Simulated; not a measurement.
Results of a calculation; reference values are marked as such.
Excited configurations of the protactinium ion Pa3+: one electron is placed in a higher orbital outside [Rn] 5f1. The ground configuration is [Rn] 5f2. Code: a radial shooting solver on a logarithmic mesh with Libxc functionals. Model: scalar-relativistic Kohn-Sham, LDA (Slater exchange, Perdew-Wang correlation), spin-polarised, spherical densities, point nucleus; open shells are filled with parallel spins first (spin-orbit coupling, left out, can overturn this in heavy ions). Excitation = E - E(ground); binding = E(ion) - E, where the ion is the core of charge +4; n* = 4/sqrt(2 binding) in atomic units, and the quantum defect is n - n*.

\begin{tabular}{lrrrr}
outer orbital & excitation (eV) & binding (eV) & n* & eigenvalue (eV) \\ \hline
6d & 3.515 & 28.145 & 2.781 & -23.907 \\
6f & 18.085 & 13.574 & 4.005 & -11.576 \\
7s & 4.595 & 27.064 & 2.836 & -23.970 \\
7p & 10.786 & 20.874 & 3.229 & -18.466 \\
7d & 17.304 & 14.355 & 3.894 & -12.674 \\
7f & 22.802 & 8.858 & 4.957 & -7.768 \\
\end{tabular}

The Delta-SCF ionisation energy is 31.659 eV (NIST Atomic Spectra Database: 30.9 eV, semi-empirical). Self-interaction in the functional shifts the binding energies and quantum defects, so they are the method's values and not measured ones. Open shells are spherical and high-spin; term and fine-structure splittings are not resolved. Spin-orbit splitting is averaged out at the scalar-relativistic level.

Run times: 8 timed runs behind this needed 0.45 to 0.49 s of wall time each (median 0.47 s), on one thread (processor not recorded).
